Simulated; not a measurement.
Ni(tmeda)(SMe)2 (C₈H₂₂N₂NiS₂), relaxed as a singlet with RKS PBE-D4/def2-SVP, starting from the GFN2-xTB geometry. Force threshold 0.03 eV/Å.

The restricted singlet is unstable towards broken spin symmetry in Hartree–Fock (as tested in another run); at PBE-D4/def2-SVP this wasn't settled.

Start:

```xyz
35

Ni   -0.4320    0.3343    0.2543
N     0.4972    0.1068   -1.6546
C    -0.4930   -0.6060   -2.4645
C     0.8501    1.3474   -2.3437
C     1.7019   -0.7119   -1.4729
C     1.4811   -1.7931   -0.4142
N     0.9158   -1.2241    0.8151
C     1.9551   -0.5504    1.5962
C     0.3468   -2.2955    1.6315
H    -0.0896   -0.8456   -3.4590
H    -1.3767    0.0215   -2.5786
H    -0.7957   -1.5299   -1.9738
H     1.2901    1.1413   -3.3293
H     1.5647    1.9158   -1.7484
H    -0.0479    1.9503   -2.4718
H     2.5154   -0.0555   -1.1545
H     2.0022   -1.1826   -2.4228
H     2.4341   -2.3051   -0.2065
H     0.7802   -2.5376   -0.7996
H     2.7514   -1.2531    1.8813
H     1.5072   -0.1322    2.4974
H     2.3930    0.2677    1.0259
H     1.1123   -3.0362    1.9020
H    -0.0717   -1.8656    2.5405
H    -0.4537   -2.7962    1.0866
S    -1.1936    0.6401    2.2409
C    -2.9651    0.2540    2.3240
H    -3.5246    0.9307    1.6841
H    -3.2587    0.3910    3.3620
H    -3.1353   -0.7767    2.0238
S    -1.8834    1.7711   -0.4181
C    -1.6231    3.3701    0.4004
H    -1.7771    3.2692    1.4713
H    -2.3577    4.0520   -0.0212
H    -0.6195    3.7342    0.1963
```

| step | energy (eV) | largest force component (eV/Å) | SCF passes |
| --- | --- | --- | --- |
| 1 | -74300.2929 | 0.730 | 36 |
| 2 | -74300.5011 | 0.650 | 21 |
| 3 | -74300.5744 | 0.334 | 23 |
| 4 | -74300.5770 | 0.264 | 26 |
| 5 | -74300.5984 | 0.051 | 23 |
| 6 | -74300.6020 | 0.043 | 23 |
| 7 | -74300.6048 | 0.071 | 21 |
| 8 | -74300.6061 | 0.038 | 24 |
| 9 (rejected) | -74300.6057 | 0.093 | 24 |
| 10 | -74300.6070 | 0.007 | 24 |

Force components are those of the run's own axes.

End:

```xyz
35

Ni   -0.376    0.294    0.223
N     0.465    0.114   -1.634
C    -0.507   -0.571   -2.509
C     0.799    1.431   -2.213
C     1.694   -0.687   -1.437
C     1.437   -1.780   -0.420
N     0.897   -1.190    0.825
C     1.956   -0.574    1.649
C     0.198   -2.220    1.620
H    -0.086   -0.724   -3.531
H    -1.415    0.060   -2.570
H    -0.788   -1.553   -2.084
H     1.269    1.315   -3.218
H     1.498    1.964   -1.541
H    -0.142    2.014   -2.282
H     2.486   -0.003   -1.072
H     2.059   -1.115   -2.401
H     2.365   -2.368   -0.222
H     0.684   -2.495   -0.808
H     2.698   -1.338    1.981
H     1.475   -0.113    2.534
H     2.481    0.217    1.081
H     0.902   -3.028    1.928
H    -0.241   -1.719    2.506
H    -0.621   -2.658    1.018
S    -1.020    0.688    2.278
C    -2.757    0.132    2.400
H    -3.355    0.625    1.608
H    -3.143    0.426    3.398
H    -2.853   -0.970    2.300
S    -1.936    1.638   -0.525
C    -1.576    3.290    0.171
H    -1.498    3.213    1.274
H    -2.413    3.966   -0.098
H    -0.635    3.720   -0.233
```

By distances, no bond broke or formed. The bond that changes most is Ni1–N7, from 2.14 to 2.05 Å (atoms count from 1).

No frequencies were taken in this run, so the end may be a saddle point.

Hardware: 2 threads of AMD EPYC 7R13 on a shared host and a share (18 GiB) of an NVIDIA H100 80GB HBM3. Wall time 48 s, peak host memory 1 GiB.
